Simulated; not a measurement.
Values are calculated unless marked as measured or tabulated.
Kinetic energies: the exact non-interacting value of the Kohn-Sham orbitals and orbital-free approximations, as 100 (|E| - |E exact|)/|E exact|, negative where the magnitude is too small. Species: Sr+ [Kr] 5s1; In+ [Kr] 4d10 5s2. Level of theory: non-relativistic Kohn-Sham, r2SCAN, spin-polarised, spherical densities, point nucleus; meta-GGA in the generalised Kohn-Sham scheme (a radial shooting solver on a logarithmic mesh with Libxc functionals). Every spin shell is full or empty, so the densities are truly spherical. Functionals are evaluated on that one density, not self-consistently.

functional           Sr+      In+
exact (hartree)  3131.53  5740.13
Thomas-Fermi       -5.75    -5.31
von Weizsacker    -54.45   -58.15
TF + vW/9          -0.69    -0.66
TF + vW/5          +3.36    +3.06
APBEK              +0.15    +0.14
revAPBEK           +0.35    +0.32
Perdew 92          -0.68    -0.65
Thakkar            -0.47    -0.54
Pearson            -1.01    -0.90
LKT               +21.37   +19.37
PG1               +16.87   +15.23
Ernzerhof          -0.36    -0.38

Of two timed runs behind this, the shorter needed 0.3 s of wall time and the longer 0.32 s, on one thread (processor not recorded).
